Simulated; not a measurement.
Values are calculated unless marked as measured or tabulated.
All-electron atom: Dy I in [Kr] 4d10 4f10 5s2 5p5 6s2 6p1 (not the ground configuration).

Code: a radial shooting solver on a logarithmic mesh with Libxc functionals. Model: scalar-relativistic Kohn-Sham, PBE, spin-polarised, spherical densities, finite nucleus; open shells are filled with parallel spins first (spin-orbit coupling, left out, can overturn this in heavy ions); Fermi nuclear charge, rms radius 5.2218 fm.

Energy parts (eV):
part                      energy
total                 -330764.06
kinetic                356784.08
electron-nucleus      -809042.46
Hartree                128647.84
exchange-correlation    -7153.52

Orbitals (lengths in bohr, moments of r in powers of bohr):
orbital  occ.  eigenvalue (eV)   <1/r>
1s up       1        -53656.89   74.55
1s down     1        -53656.81   74.55
2s up       1        -8940.320   17.33
2s down     1        -8940.249   17.33
2p up       3        -7934.168   16.09
2p down     3        -7934.081   16.09
3s up       1        -1994.989   6.374
3s down     1        -1993.387   6.378
3p up       3        -1686.014   5.975
3p down     3        -1684.409   5.978
3d up       5        -1288.354   5.667
3d down     5        -1287.115   5.670
4s up       1        -400.6946   2.687
4s down     1        -397.1378   2.686
4p up       3        -299.0048   2.464
4p down     3        -295.4805   2.463
4d up       5        -160.4819   2.171
4d down     5        -156.9661   2.170
5s up       1         -55.9247   1.030
5s down     1         -53.2475   1.021
5p up       3         -31.6796  0.8679
5p down     2         -29.4579  0.8536
4f up       7         -10.4274   1.579
4f down     3          -7.0955   1.556
6s up       1          -5.8555  0.3423
6s down     1          -5.1364  0.3395
6p up       1          -2.4319  0.2536
6p down     0          -1.7761  0.2473

The highest occupied level is 6p up at -2.432 eV. Spin moment in Bohr magnetons: 6.

The calculation behind this took 0.38 s on one thread (processor not recorded).
